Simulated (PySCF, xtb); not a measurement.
C2H7NOSi2, SMILES O[SiH2]C1=NC[SiH2]1. The values are those of a single conformer.

Harmonic wavenumbers (cm⁻¹) from GFN2-xTB in xtb at its own minimum, in rising order: 50, 106, 162, 228, 235, 280, 428, 439, 451, 568, 569, 589, 597, 698, 721, 743, 748, 794, 853, 908, 1012, 1048, 1068, 1200, 1449, 1576, 2246, 2270, 2277, 2279, 2953, 2972, 3621.

### Question
What does PBE-D3(BJ)/def2-SVP in PySCF 2.14.0 give at its own minimum? (An estimate is asked for; the answer gives what the named calculation found.)

### Answer
71, 144, 162, 199, 279, 419, 451, 513, 531, 559, 650, 669, 706, 739, 776, 800, 867, 900, 935, 956, 1024, 1052, 1079, 1145, 1356, 1518, 2139, 2155, 2158, 2162, 2993, 3049, 3474. Paired by order, the mean absolute difference is 66 cm⁻¹ and the zero-point energies are 51.7 and 52.4 kcal/mol.
